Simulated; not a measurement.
Problem. Ac3+, 86 electrons, occupied as [Rn]. All-electron calculation, Dirac Kohn-Sham, PBE, spin-unpolarised, spherical densities, finite nucleus; Fermi nuclear charge, rms radius 5.6697 fm. Program: a radial shooting solver on a logarithmic mesh with Libxc functionals. Some entries of the table are withheld. Estimate them.

| orbital | occ. | eigenvalue (hartree) | r(max) (bohr) |
|---|---|---|---|
| 1s1/2 | 2 | -3924.054 | 0.008617 |
| 2s1/2 | 2 | -724.3656 | 0.05105 |
| 2p1/2 | 2 | (1) | 0.03672 |
| 2p3/2 | 4 | (2) | 0.04527 |
| 3s1/2 | 2 | -181.2051 | (3) |
| 3p1/2 | 2 | -169.2475 | 0.1334 |
| 3p3/2 | 4 | -141.9814 | 0.1504 |
| 3d3/2 | 4 | -122.6020 | 0.1160 |
| 3d5/2 | 6 | -116.9757 | 0.1206 |
| 4s1/2 | 2 | -45.61692 | 0.3210 |
| 4p1/2 | 2 | -40.26174 | 0.3172 |
| 4p3/2 | 4 | -33.27754 | 0.3507 |
| 4d3/2 | 4 | -24.62437 | 0.3393 |
| 4d5/2 | 6 | -23.32926 | 0.3491 |
| 4f5/2 | 6 | -11.99126 | 0.3000 |
| 4f7/2 | 8 | -11.66507 | 0.3043 |
| 5s1/2 | 2 | -10.40515 | 0.6753 |
| 5p1/2 | 2 | -8.38631 | 0.6978 |
| 5p3/2 | 4 | -6.81960 | 0.7698 |
| 5d3/2 | 4 | (4) | 0.8437 |
| 5d5/2 | 6 | (5) | 0.8682 |
| 6s1/2 | 2 | -2.27167 | 1.464 |
| 6p1/2 | 2 | -1.70402 | (6) |
| 6p3/2 | 4 | -1.44546 | (7) |

Solution. 
(1) 2p1/2 eigenvalue (hartree): -698.3163
(2) 2p3/2 eigenvalue (hartree): -578.9007
(3) 3s1/2 r(max) (bohr): 0.1439
(4) 5d3/2 eigenvalue (hartree): -3.86651
(5) 5d5/2 eigenvalue (hartree): -3.63938
(6) 6p1/2 r(max) (bohr): 1.607
(7) 6p3/2 r(max) (bohr): 1.791

Run time: the run behind this took 0.14 s (wall time) on one thread (processor not recorded).
